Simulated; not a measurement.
Isolated molecules relaxed with PBE0-D4/def2-TZVP; ΔE leaves out vibrations. CCSD(T)/CBS adds triple-zeta CCSD(T) − MP2 to the extrapolated MP2 energy (def2 sets, frozen cores). This one scheme is used for every species. Functionals use def2-TZVPP. B3LYP here is the variant with VWN-RPA as its local correlation; programs differ in this. HSE06 is defined as in plane-wave codes. Each species was taken in one conformer, which may not be the lowest.

Reaction (ligand exchange at the Si–C bond): `CS[SiH](C)Cl` + NH₃ → `CS[SiH](N)Cl` + CH₄

```json
{"level": "LDA (SPW92)", "ΔE (kcal/mol)": "-13.8", "difference from CCSD(T)/CBS": "0.0"}
{"level": "PBE-D4", "ΔE (kcal/mol)": "-12.8", "difference from CCSD(T)/CBS": "1.0"}
{"level": "revPBE-D4", "ΔE (kcal/mol)": "-12.8", "difference from CCSD(T)/CBS": "1.0"}
{"level": "r2SCAN-D4", "ΔE (kcal/mol)": "-14.2", "difference from CCSD(T)/CBS": "-0.4"}
{"level": "B97M-V", "ΔE (kcal/mol)": "-14.4", "difference from CCSD(T)/CBS": "-0.6"}
{"level": "PBE0-D4", "ΔE (kcal/mol)": "-13.3", "difference from CCSD(T)/CBS": "0.5"}
{"level": "B3LYP-D4", "ΔE (kcal/mol)": "-14.7", "difference from CCSD(T)/CBS": "-0.9"}
{"level": "r2SCANh-D4", "ΔE (kcal/mol)": "-14.3", "difference from CCSD(T)/CBS": "-0.5"}
{"level": "r2SCAN0-D4", "ΔE (kcal/mol)": "-14.4", "difference from CCSD(T)/CBS": "-0.6"}
{"level": "HSE06-D4", "ΔE (kcal/mol)": "-13.2", "difference from CCSD(T)/CBS": "0.6"}
{"level": "BHLYP-D4", "ΔE (kcal/mol)": "-15.5", "difference from CCSD(T)/CBS": "-1.7"}
{"level": "ωB97X-V", "ΔE (kcal/mol)": "-14.1", "difference from CCSD(T)/CBS": "-0.3"}
{"level": "ωB97M-V", "ΔE (kcal/mol)": "-14.2", "difference from CCSD(T)/CBS": "-0.4"}
{"level": "B2PLYP", "ΔE (kcal/mol)": "-14.7", "difference from CCSD(T)/CBS": "-0.9"}
{"level": "PBE-QIDH", "ΔE (kcal/mol)": "-13.9", "difference from CCSD(T)/CBS": "-0.1"}
{"level": "PBE", "ΔE (kcal/mol)": "-12.7", "difference from CCSD(T)/CBS": "1.1"}
{"level": "revPBE", "ΔE (kcal/mol)": "-12.2", "difference from CCSD(T)/CBS": "1.6"}
{"level": "r2SCAN", "ΔE (kcal/mol)": "-14.2", "difference from CCSD(T)/CBS": "-0.4"}
{"level": "PBE0", "ΔE (kcal/mol)": "-13.2", "difference from CCSD(T)/CBS": "0.6"}
{"level": "B3LYP", "ΔE (kcal/mol)": "-14.6", "difference from CCSD(T)/CBS": "-0.8"}
{"level": "r2SCANh", "ΔE (kcal/mol)": "-14.3", "difference from CCSD(T)/CBS": "-0.5"}
{"level": "r2SCAN0", "ΔE (kcal/mol)": "-14.4", "difference from CCSD(T)/CBS": "-0.6"}
{"level": "HSE06", "ΔE (kcal/mol)": "-13.2", "difference from CCSD(T)/CBS": "0.6"}
{"level": "BHLYP", "ΔE (kcal/mol)": "-15.5", "difference from CCSD(T)/CBS": "-1.7"}
{"level": "CAM-B3LYP", "ΔE (kcal/mol)": "-15.3", "difference from CCSD(T)/CBS": "-1.5"}
{"level": "LC-ωPBE", "ΔE (kcal/mol)": "-13.9", "difference from CCSD(T)/CBS": "-0.1"}
{"level": "RPA@PBE/def2-TZVPP", "ΔE (kcal/mol)": "-13.3", "difference from CCSD(T)/CBS": "0.5"}
{"level": "MP2/def2-SVP", "ΔE (kcal/mol)": "-14.7", "difference from CCSD(T)/CBS": "-0.9"}
{"level": "CCSD/def2-SVP", "ΔE (kcal/mol)": "-14.4", "difference from CCSD(T)/CBS": "-0.6"}
{"level": "CCSD(T)/def2-SVP", "ΔE (kcal/mol)": "-14.2", "difference from CCSD(T)/CBS": "-0.4"}
{"level": "MP2/def2-TZVPP", "ΔE (kcal/mol)": "-14.3", "difference from CCSD(T)/CBS": "-0.5"}
{"level": "SCS-MP2/def2-TZVPP", "ΔE (kcal/mol)": "-14.5", "difference from CCSD(T)/CBS": "-0.7"}
{"level": "CCSD/def2-TZVPP", "ΔE (kcal/mol)": "-14.1", "difference from CCSD(T)/CBS": "-0.3"}
{"level": "CCSD(T)/def2-TZVPP", "ΔE (kcal/mol)": "-13.9", "difference from CCSD(T)/CBS": "-0.1"}
{"level": "HF/def2-QZVPP", "ΔE (kcal/mol)": "-16.2", "difference from CCSD(T)/CBS": "-2.4"}
{"level": "MP2/def2-QZVPP", "ΔE (kcal/mol)": "-14.3", "difference from CCSD(T)/CBS": "-0.5"}
{"level": "SCS-MP2/def2-QZVPP", "ΔE (kcal/mol)": "-14.6", "difference from CCSD(T)/CBS": "-0.8"}
{"level": "HF/CBS(def2)", "ΔE (kcal/mol)": "-16.2", "difference from CCSD(T)/CBS": "-2.4"}
{"level": "MP2/CBS(def2)", "ΔE (kcal/mol)": "-14.3", "difference from CCSD(T)/CBS": "-0.5"}
{"level": "CCSD/CBS(def2)", "ΔE (kcal/mol)": "-14.1", "difference from CCSD(T)/CBS": "-0.3"}
{"level": "CCSD(T)/CBS", "ΔE (kcal/mol)": "-13.8", "difference from CCSD(T)/CBS": "0"}
```

Largest T1 diagnostic among the species: 0.010.

Leaving LDA and LC-ωPBE aside and taking each functional with its dispersion term where it has one, the values spread over 2.7 kcal/mol, from BHLYP-D4 to PBE-D4. LDA lies −1.1 kcal/mol from PBE without D4. In def2-TZVPP, CCSD(T) changes the Hartree–Fock value by +2.3 kcal/mol (the triples alone add +0.3 kcal/mol) and MP2 changes it by +1.9 kcal/mol. From BLYP to BHLYP (50 % exact exchange), in def2-TZVPP and without D4, ΔE moves by −1.3 kcal/mol.

CCSD(T)/CBS has its own doubt, a few kJ/mol and more with outer-core shells, so smaller differences from it don't rank the levels.

Wall times of runs on species here (4 to 12 atoms): revPBE-D4/def2-TZVPP single point (4 runs), 0.25 to 2.7 s each; BHLYP-D4/def2-TZVPP single point (4 runs), 0.25 to 4.7 s each; r2SCAN-D4/def2-TZVPP single point (4 runs), 0.6 to 6.5 s each; wB97X-V/def2-TZVPP single point (4 runs), 0.75 to 11 s each; PBE0-D4/def2-TZVP relaxation (4 runs), 0.85 to 43 s each; CCSD(T)/def2-TZVPP single point (4 runs), 0.55 s to 4.3 min each. They ran on 2 to 4 threads of various AMD EPYC and Arm Neoverse processors (where recorded). Some hosts were shared, and the program was a development build.
